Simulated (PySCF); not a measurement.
Compound: C7H14N2.
Cartesian coordinates in Å at the GFN2-xTB level; atoms count from 1:
```
atom  x, y, z in Å
C1    -2.5327    0.8665    1.4252
C2    -1.3748    1.0202    0.7959
N3    -0.4833    0.0055    0.4991
N4    -1.0165   -1.3041    0.5108
C5    -1.1443   -1.6625   -0.8943
C6     0.0829   -1.0316   -1.5757
C7     0.4285    0.1514   -0.6427
C8     1.8846    0.1117   -0.1648
C9     2.2319    1.3203    0.6952
H10   -3.1368    1.7157    1.6849
H11   -2.8958   -0.1081    1.6952
H12   -1.0024    2.0014    0.5317
H13   -0.3362   -1.9141    0.9661
H14   -2.0665   -1.2049   -1.2647
H15   -1.2058   -2.7416   -1.0210
H16   -0.1321   -0.7071   -2.5911
H17    0.9092   -1.7434   -1.6066
H18    0.2458    1.1105   -1.1374
H19    2.0434   -0.8013    0.4140
H20    2.5416    0.0783   -1.0370
H21    3.2582    1.2533    1.0488
H22    2.1271    2.2398    0.1229
H23    1.5690    1.3711    1.5553
```

NICS is the negative of the GIAO shielding at a point without a nucleus: at the ring centre (0) and 1 Å above and below it (1); zz is the component along the ring normal. Level: GIAO PBE0/pcSseg-1 (PySCF, non-relativistic, gas phase) on the GFN2-xTB geometry, one conformer.

Ring bond lengths (Å), with Mayer bond orders in brackets: N3–N4 1.414 (1.03), N4–C5 1.456 (0.97), C5–C6 1.539 (1.03), C6–C7 1.546 (1.00), C7–N3 1.468 (0.89).

Q: What do the NICS probes read (ppm)?

A: 
```csv
ring,type,NICS(0),"NICS(1), two faces","NICS(1)zz, two faces",rms pucker (Å),"centre to ring atoms, mean (Å)"
N3–N4–C5–C6–C7,5-membered ring with 2 N; formal bonds all single,-7.7,-3.9 / -4.5,-5.6 / -6.3,0.15,1.25
```

Q: What can be read from them?

A: 
- N3–N4–C5–C6–C7: mean NICS(1)zz -5.9 ppm, shielded. C5, C6, C7 have four or more neighbours, and the NICS criterion for π rings isn't applied.

Q: List the ring angles and the Hirshfeld charges of the ring atoms.

A: 
- N3–N4–C5–C6–C7: N3 109.4° (-0.024 e), N4 104.7° (-0.103 e), C5 104.9° (-0.031 e), C6 103.0° (-0.080 e), C7 104.7° (+0.020 e); sum 526.7° against 540° for a flat convex ring.

Q: What are the shieldings of the ring atoms and their hydrogens in the same run (means over atoms taken as equivalent)?

A: 
| atoms | environment | σ isotropic (ppm) |
| --- | --- | --- |
| N3 | hydrazine nitrogen | 117.6 |
| N4 | hydrazine nitrogen | 161.3 |
| C5 | sp3 carbon bound to nitrogen | 137.4 |
| C6 | ring CH2 carbon | 146.1 |
| C7 | sp3 carbon bound to nitrogen | 118.0 |
| H13 | N–H hydrogen | 28.66 |
| H14 | methylene hydrogen | 28.88 |
| H15 | methylene hydrogen | 28.96 |
| H16 | methylene hydrogen | 29.37 |
| H17 | methylene hydrogen | 30.38 |
| H18 | methine hydrogen | 28.88 |

Rough CPU time on one thread of a shared machine: about 2.2 min. This is the whole shielding run at PBE0/pcSseg-1, SCF included.

Run time: the PBE0/pcSseg-1 NMR shielding run behind this (23 atoms in its input) took 2.2 min of wall time on one thread (processor not recorded).
